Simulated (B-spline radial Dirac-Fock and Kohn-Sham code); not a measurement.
**What relativity does to the binding energies of Pu⁸⁸⁺**

System: the Pu⁸⁸⁺ ion in the configuration [He] 2s2 2p2.

Both columns are ΔSCF binding energies of the configuration average from a radial B-spline solver: non-relativistic Hartree-Fock with a point nucleus, and Dirac-Fock with a finite nucleus and the Coulomb interaction alone, averaged over the two j levels with weights 2j+1.

```tsv
shell	Hartree-Fock (eV)	Dirac-Fock (eV)	shift (eV)	shift (%)
1s	116452.2	134271.1	+17818.89	+15.30
2s	27929.4	33368.2	+5438.84	+19.47
2p	27693.3	29916.6	+2223.21	+8.03
```

Relativity binds 1s, 2s, 2p more strongly, among those listed most of all 2s in relative terms.

Values without a named source are computed, but for edge energies of neutral atoms, which are taken from tables.
